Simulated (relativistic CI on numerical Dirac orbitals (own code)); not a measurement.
Radial Dirac CI calculation of Ra61+.

Command:

```sh
python run_levels.py task.json out
```

Input:

```
atom Ra  Z=88  charge=61  electrons=27
nucleus A=226  rms_radius_fm=5.7211
hamiltonian dirac-coulomb  breit=on  qed=on  c_scale=1
orbitals kli  potential=per-configuration
slater_scale 1
correlation none
mixing on
grid step=0.0125 r_max=2.2
scf mixing=0.4 start=green max_iterations=150 tolerance=1e-10 node_fill=0.05
configurations
  [Ar] 3d9
  [Ne] 3s2 3p5 3d10
  [Ne] 3s 3p6 3d10
end
```

Output:

```
SCF 1: [Ar] 3d9
 iter      energy (Ha)   residual   last orbital (Ha)
    1    -21549.915018   7.57e+00   -359.79119
    2    -21667.099596   4.38e+00   -309.12026
    3    -21723.712525   1.91e-01   -247.03981
    4    -21723.940323   1.04e-01   -248.69811
    5    -21723.971622   7.66e-04   -247.48223
    6    -21723.971610   2.38e-04   -247.47525
    7    -21723.971603   1.20e-05   -247.47156
    8    -21723.971604   7.62e-08   -247.47174
    9    -21723.971604   7.10e-08   -247.47174
   10    -21723.971604   1.68e-10   -247.47174
   11    -21723.971604   2.04e-11   -247.47174
SCF 2: [Ne] 3s2 3p5 3d10
 iter      energy (Ha)   residual   last orbital (Ha)
    1    -21516.479476   7.59e+00   -359.79119
    2    -21635.618200   4.39e+00   -308.85763
    3    -21693.061497   1.94e-01   -246.57627
    4    -21693.305185   1.07e-01   -248.26934
    5    -21693.339432   8.58e-04   -247.01386
    6    -21693.339411   2.72e-04   -247.00633
    7    -21693.339400   1.27e-05   -247.00223
    8    -21693.339400   8.94e-08   -247.00241
    9    -21693.339400   7.75e-08   -247.00241
   10    -21693.339400   1.97e-10   -247.00241
   11    -21693.339400   2.29e-11   -247.00241
SCF 3: [Ne] 3s 3p6 3d10
 iter      energy (Ha)   residual   last orbital (Ha)
    1    -21484.652152   7.60e+00   -359.79119
    2    -21605.083290   4.39e+00   -308.84983
    3    -21662.984429   1.98e-01   -246.61287
    4    -21663.243503   1.11e-01   -248.36679
    5    -21663.278770   8.54e-04   -247.08155
    6    -21663.278744   2.30e-04   -247.07311
    7    -21663.278734   1.07e-05   -247.06956
    8    -21663.278734   5.65e-08   -247.06972
    9    -21663.278734   8.11e-08   -247.06972
   10    -21663.278734   8.57e-11   -247.06972
orbital energies (Ha): 2s -844.0422  2p1/2 -819.2361  2p3/2 -705.7163  3s -308.1924  3p1/2 -297.3709  3p3/2 -269.9379  3d3/2 -253.3089  3d5/2 -247.4717
configuration averages (Ha): Dirac-Coulomb, Breit, QED
  3s2 3p6 3d9                 -21723.971604   29.417637   22.012473
  3s2 3p5 3d10                -21693.339400   29.193184   21.959596
  3s 3p6 3d10                 -21663.278734   29.269664   21.681111
levels: no., configuration, term, J, E (cm-1), weight
   1 3s2 3p6 3d9            2D   5/2              0.0  1.00
   2 3s2 3p6 3d9            2D   3/2        1238735.3  1.00
   3 3s2 3p5 3d10           2P*  3/2        5167605.2  1.00
   4 3s2 3p5 3d10           2P*  1/2       11137597.9  1.00
   5 3s 3p6 3d10            2S   1/2       13710805.3  1.00
lowest total energy -21674.799137 Ha
end: converged
```

Against the reference input this run has: SCF tolerance 1e-10. The reference run ends at -21674.799137 Ha with Breit and QED terms. The change (SCF tolerance 1e-10) leaves the energy and the levels as they were.

Run time about 0.092 s of CPU on one thread of Neoverse-V1 (shared host).
